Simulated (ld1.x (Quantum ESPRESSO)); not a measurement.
## An all-electron radial function and its pseudo partner (plutonium)

Columns: radius, all-electron u(r) and pseudo u(r) of the 5f shell (level -2.12 eV) of plutonium in the configuration [Xe] 4f14 5d10 5f6 6s2 6p6 6d0 7s2 7p0; LDA (PZ), scalar-relativistic, TM scheme, ld1.x (Quantum ESPRESSO) 7.5.

| r (bohr) | all-electron | pseudo |
| --- | --- | --- |
| 0.210 | 0.4409 | -0.0162 |
| 0.420 | -0.0054 | -0.1901 |
| 0.630 | -0.5913 | -0.5673 |
| 0.840 | -0.8523 | -0.8749 |
| 1.050 | -0.8885 | -0.9343 |
| 1.260 | -0.8246 | -0.8441 |
| 1.470 | -0.7281 | -0.7302 |
| 1.680 | -0.6286 | -0.6286 |
| 1.890 | -0.5379 | -0.5379 |
| 2.100 | -0.4591 | -0.4591 |
| 2.310 | -0.3923 | -0.3923 |
| 2.520 | -0.3362 | -0.3362 |
| 2.730 | -0.2892 | -0.2892 |
| 2.940 | -0.2499 | -0.2499 |
| 3.150 | -0.2169 | -0.2169 |
| 3.360 | -0.1891 | -0.1891 |
| 3.570 | -0.1656 | -0.1656 |
| 3.780 | -0.1455 | -0.1455 |
| 3.990 | -0.1283 | -0.1283 |
| 4.200 | -0.1135 | -0.1135 |
| 4.410 | -0.1006 | -0.1006 |
| 4.620 | -0.0894 | -0.0894 |
| 4.830 | -0.0797 | -0.0797 |
| 5.040 | -0.0711 | -0.0711 |
| 5.250 | -0.0635 | -0.0635 |
| 5.460 | -0.0569 | -0.0569 |

Task: How many radial nodes do the two functions have?

Result: The all-electron 5f function has n − l − 1 = 1; the pseudo-wave has 0, since the states of the same l below it are removed with the core.

Task: At about which radius was the pseudo-wave matched?

Result: 1.75 bohr, where the columns begin to agree (steps of 0.21 bohr).

Task: Is the pseudo-wave norm-conserving?

Result: Yes: the TM scheme keeps the norm inside the radius equal to the all-electron one, which fixes the energy derivative of the logarithmic derivative at the level.

The run behind this took 2.9 s of wall time on one thread (processor not recorded).
